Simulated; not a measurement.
Values are calculated unless marked as measured or tabulated.
All-electron atom: Og in [Rn] 5f14 6d10 7s1 7p6 7d1 (a chosen configuration; the ground configuration is not known). Code: a radial shooting solver on a logarithmic mesh with Libxc functionals. Model: Dirac Kohn-Sham, PW91, spin-unpolarised, spherical densities, finite nucleus; open shells fill j = l - 1/2 first; Fermi nuclear charge, rms radius 6.14 fm (estimated from 0.836 A^(1/3) + 0.57 fm).

Spin-orbit splittings of the eigenvalues, e(l+1/2) - e(l-1/2), with zeta = 2 splitting/(2l+1) and mean radii in bohr:

| shell | occ. | splitting (eV) | zeta (eV) | <r> j=l-1/2 | <r> j=l+1/2 |
|---|---|---|---|---|---|
| 2p | 6 | 14780 | 9852 | 0.02737 | 0.04195 |
| 3p | 6 | 3607 | 2405 | 0.08866 | 0.1147 |
| 3d | 10 | 569.8 | 227.9 | 0.09740 | 0.1042 |
| 4p | 6 | 1046 | 697.4 | 0.2024 | 0.2492 |
| 4d | 10 | 157.8 | 63.14 | 0.2400 | 0.2518 |
| 4f | 14 | 47.24 | 13.50 | 0.2306 | 0.2361 |
| 5p | 6 | 311.4 | 207.6 | 0.4111 | 0.4998 |
| 5d | 10 | 42.14 | 16.86 | 0.5220 | 0.5467 |
| 5f | 14 | 9.798 | 2.800 | 0.6060 | 0.6200 |
| 6p | 6 | 74.55 | 49.70 | 0.8447 | 1.054 |
| 6d | 10 | 7.060 | 2.824 | 1.254 | 1.332 |
| 7p | 6 | 10.32 | 6.879 | 2.026 | 2.749 |
| 7d | 1 | 0.1380 | 0.05520 | 6.835 | 8.017 |

Time and hardware: the calculation behind this took 0.24 s of wall time on one thread of Arm Neoverse V2. The host was shared with other jobs.
